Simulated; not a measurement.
`NC[CH2][ZnH]` + H₂ → `C[CH2][ZnH]` + NH₃  (hydrogenolysis of a C–N bond)

Gas-phase electronic energies from the program, PBE0-D4/def2-TZVP geometries. CBS: MP2 limit from def2 TZ/QZ plus the TZ coupled-cluster correction, frozen cores. This one scheme is used for every species. DFT in def2-TZVPP. HSE06 is defined as in plane-wave codes. Scalar relativity is left out up to krypton. Each species was taken in one conformer, which may not be the lowest. Close contacts that the SMILES don't draw, and that count in the energies: Zn···N 2.48 Å in `NC[CH2][ZnH]`.

`NC[CH2][ZnH]`:

Cartesian coordinates in Å:
```
N 0.157 -0.003 -1.249
C -0.199 0.879 -0.119
C -0.422 -0.006 1.097
Zn 0.829 -1.473 0.628
H 0.589 0.501 -2.015
H -0.676 -0.445 -1.624
H -1.051 1.530 -0.360
H 0.659 1.534 0.052
H -1.452 -0.377 1.133
H -0.241 0.519 2.037
H 1.807 -2.659 0.418
```

H₂:

Cartesian coordinates in Å:
```
H -0.205 0.209 0.231
H 0.205 -0.209 -0.231
```

`C[CH2][ZnH]`:

```xyz
9

C     0.126   -1.082    0.336
C    -0.337    0.375    0.386
Zn    0.214    1.486   -1.125
H    -0.252   -1.601   -0.549
H    -0.215   -1.649    1.208
H     1.216   -1.164    0.310
H     0.028    0.852    1.303
H    -1.430    0.418    0.451
H     0.651    2.365   -2.320
```

NH₃:

Cartesian coordinates in Å:
```
N 0.153 -0.231 0.053
H 0.738 0.562 -0.180
H -0.482 -0.370 -0.724
H -0.409 0.039 0.851
```

CCSD(T)/CBS gives -73.3 kJ/mol.

**Question.** Another level gave -72.7 kJ/mol. Which?
A. HSE06/def2-TZVPP
B. HSE06-D4/def2-TZVPP
C. HF/def2-TZVPP
D. BHLYP/def2-TZVPP

**Answer.** B. HSE06-D4 -72.7, HSE06 -77.3, BHLYP -84.2, HF/def2-TZVPP -89.5 kJ/mol.

Largest T1 diagnostic among the species: 0.013.

At CCSD(T), def2-SVP lies +15.9 kJ/mol from the extrapolated value and def2-TZVPP +2.1 kJ/mol. Leaving LDA and LC-ωPBE aside and taking each functional with its dispersion term where it has one, the values, not all of them listed here, spread over 14.5 kJ/mol, from B2PLYP to revPBE-D4. LDA lies +17.6 kJ/mol from PBE without D4. In def2-TZVPP, CCSD(T) changes the Hartree–Fock value by +18.3 kJ/mol (the triples alone add +4.6 kJ/mol) and MP2 changes it by +18.4 kJ/mol.

CCSD(T)/CBS has its own doubt, a few kJ/mol, so smaller differences from it don't rank the levels.

Wall times of runs on species here (2 to 11 atoms): CCSD(T)/def2-SVP single point (2 runs), 0.1 to 0.51 s each on 2 threads; CCSD(T)/def2-TZVPP single point (2 runs), 0.1 to 1.6 s each on 2 threads; PBE0-D4/def2-TZVPP single point (4 runs), 0.05 to 4.4 s each on 2 to 4 threads; PBE-D4/def2-TZVPP single point (4 runs), 0.1 to 3.6 s each on 2 to 4 threads; PBE0-D4/def2-TZVP relaxation (4 runs), 0.15 to 35 s each on 2 to 4 threads; PBE0-D4/def2-TZVP vibrational analysis (4 runs), 0.15 s to 2.6 min each on 2 to 4 threads. They ran on various AMD EPYC and Arm Neoverse processors (where recorded). Some hosts were shared, and the program was a development build.
